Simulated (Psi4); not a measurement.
CH₃AlF₂ (SMILES [CH3][Al]([F])[F]), singlet, geometry from GFN2-xTB (such geometries of metal compounds can be far from the true shape), with bond 7-1 at 1.6 times its length.

Input for Psi4:
```
memory 2 GB

molecule mol {
0 1
  Al    0.051803    0.040118    0.002225
  C    -1.508056   -1.165732   -0.062339
  H    -1.306694   -2.038747   -0.683190
  H    -2.376647   -0.648902   -0.468207
  H    -1.760555   -1.537553    0.930633
  F     0.011008    1.601626   -0.529119
  F     2.407980   -0.684794    0.945856
}

set basis sto-3g
set reference rks

energy('svwn')
print_variables()
```

Question: What is the computed total energy (SVWN/STO-3G (Psi4))?

Answer: -473.663288 Ha

Question: What dipole moment does SVWN/STO-3G give?

Answer: 2.14 D

Question: Give the nuclear repulsion energy at the level SVWN/STO-3G.

Answer: 134.4517 Eh
